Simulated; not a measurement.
Question: Db I, 105 electrons, occupied as [Rn] 5f14 6d2.75 7s2 7d0.25 (fractional occupations, a model configuration). All-electron calculation, Dirac Kohn-Sham, PBE, spin-unpolarised, spherical densities, point nucleus; open shells are shared between the two j in proportion to 2j + 1. Program: a radial shooting solver on a logarithmic mesh with Libxc functionals.

Spin-orbit splittings of the eigenvalues, e(l+1/2) - e(l-1/2), with zeta = 2 splitting/(2l+1) and mean radii in bohr:

| shell | occ. | splitting (eV) | zeta (eV) | <r> j=l-1/2 | <r> j=l+1/2 |
|---|---|---|---|---|---|
| 2p | 6 | 7594 | 5062 | 0.03589 | 0.04810 |
| 3p | 6 | 1810 | 1206 | 0.1111 | 0.1328 |
| 3d | 10 | ? | ? | 0.1136 | 0.1197 |
| 4p | 6 | 501.9 | 334.6 | 0.2530 | 0.2937 |
| 4d | 10 | 85.87 | 34.35 | 0.2862 | 0.2974 |
| 4f | 14 | 24.52 | 7.006 | 0.2782 | 0.2835 |
| 5p | 6 | 135.6 | 90.40 | 0.5283 | 0.6120 |
| 5d | 10 | 19.68 | 7.871 | 0.6599 | 0.6873 |
| 5f | 14 | 3.329 | 0.9511 | 0.8887 | 0.9155 |
| 6p | 6 | 22.73 | 15.15 | 1.220 | 1.490 |
| 6d | 2.75 | 1.174 | 0.4696 | 2.352 | 2.586 |
| 7d | 0.25 | 0.001671 | 0.0006683 | 22.41 | 22.56 |

Estimate the 3d splitting.

Answer: 331.8 eV (zeta = 132.7 eV).

Cost: the calculation behind this took 0.94 s on one thread (processor not recorded).
